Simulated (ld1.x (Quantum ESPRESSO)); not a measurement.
**Ranking TM potentials for polonium (Po)**

All share these settings but for the change named:

```
Element                 : polonium
Generator               : ld1.x (Quantum ESPRESSO) 7.5
Type                    : norm-conserving Troullier–Martins (Kleinman–Bylander form)
Functional              : LDA (PZ)
Relativity              : non-relativistic
Frozen core             : [Xe] 4f14 5d10
Valence charge          : 6
Reference configuration : 6s1.75 6p4.25
Partial waves           : 6p (bound): rc 2.20 bohr; 6s (bound): rc 1.90 bohr
Local potential         : the s channel
Core correction         : none
```

Cutoff: the first of the cutoffs (Ry, on a coarse ladder) from which the occupation-weighted sum of valence levels, in a spherical-Bessel basis at the reference potential, stays within 10 and 1 mRy of its value at 400 Ry; the density cutoff is not measured.

The base gives 21 Ry.

Of 7 variants that were run, those that failed, showed a ghost or another fault, or gave nearly equal values are left out.

A variant can come out equal or close to the base.

**Question.** Rank these variants from softest to hardest (loose cutoff).
A. wave 6s (bound): rc 1.90 bohr becomes 6s (bound): rc 2.86 bohr
B. wave 6s (bound): rc 1.90 bohr becomes 6s (bound): rc 1.74 bohr
C. wave 6s (bound): rc 1.90 bohr becomes 6s (bound): rc 2.66 bohr
D. wave 6s (bound): rc 1.90 bohr becomes 6s (bound): rc 2.40 bohr

**Answer.** A (15 Ry), C (18 Ry), D (21 Ry), B (40 Ry).

Cost: 5 timed runs behind this took 1.4 to 2.3 s of wall time each (median 1.5 s), on one thread (processor not recorded).
